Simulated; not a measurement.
## What each rung costs, and what it gives

Saddle point of CH6OSSn, singlet (CH₆OSSn ([CH3][O][SnH2][SH]) → SnH₂S ([S][SnH2]) + CH₄O ([CH3][OH]) (still joined by a long Sn–O bond); bonds formed: O2–H5; bonds broken: S4–H5; bonds weakened to dative contacts: Sn1–O2), PBE0-D4/def2-TZVP structure:

Sn1  (-1.505, 0.636, 0.271)
O2  (0.507, 0.079, 0.543)
C3  (1.152, -0.926, -0.218)
S4  (-0.360, 2.536, -0.372)
H5  (0.589, 1.265, 0.094)
H6  (-2.263, 0.474, 1.789)
H7  (-2.115, -0.483, -0.870)
H8  (2.228, -0.866, -0.040)
H9  (0.963, -0.803, -1.291)
H10  (0.804, -1.913, 0.093)
(Å)

Barriers are electronic and count from the start structure reached by relaxing down the imaginary mode.

Computed with an electronic-structure code (basis: as named in each row); correlated methods freeze the cores. Filled d shells of the heavier atoms are correlated. Core potentials replace the inner electrons of the atoms past krypton. The def2 sets are not built for correlating such inner shells, so the correlated values are less sure here. B3LYP uses VWN-RPA correlation. Extrapolation: Hartree–Fock as exp(−7.88 √X), correlation as X^−2.97.

Times are rough, for one single point on 8 threads of a shared host (Intel Xeon 6975P-C).

The estimate by CCSD(T) at an estimated basis limit (MP2 extrapolated from triple and quadruple zeta, plus CCSD(T) − MP2 in triple zeta) is 100.2 kJ/mol.

```tsv
method	basis	time (s)	barrier (kJ/mol)	method less estimate
SPW92	def2-SVP	under 1	50.2	-50.1
PBE-D4	def2-SVP	under 1	69.4	-30.8
PBE0-D4	def2-SVP	under 1	82.8	-17.4
SPW92	def2-TZVPP	under 1	60.2	-40.1
PBE-D4	def2-TZVPP	under 1	78.8	-21.5
BLYP-D4	def2-TZVPP	under 1	90.0	-10.2
BHLYP-D4	def2-TZVPP	under 1	117.1	16.8
B3LYP-D4	def2-TZVPP	1	100.1	-0.1
PBE0-D4	def2-TZVPP	1	92.3	-7.9
r2SCAN-D4	def2-TZVPP	1	88.5	-11.7
wB97M-V	def2-SVP	1	93.1	-7.1
r2SCAN0-D4	def2-TZVPP	1	97.5	-2.8
CAM-B3LYP-D4	def2-TZVPP	2	106.1	5.9
CCSD(T)	def2-SVP	2	105.9	5.7
PBE-QIDH	def2-TZVPP	2	99.4	-0.8
B2PLYP	def2-TZVPP	2	101.1	0.8
RPA on PBE	def2-TZVPP	2	104.9	4.7
wB97M-V	def2-TZVPP	3	103.7	3.5
wB97X-V	def2-TZVPP	3	109.0	8.7
B97M-V	def2-TZVPP	3	101.1	0.9
MP2	def2-QZVPP	7	92.5	-7.7
CCSD(T)	def2-TZVPP	25	104.2	4.0
```

All methods are single points on the PBE0-D4 structures.

T1 diagnostic: at most 0.015.

Labels in which every atom is bracketed show which atoms are joined, not bond orders.
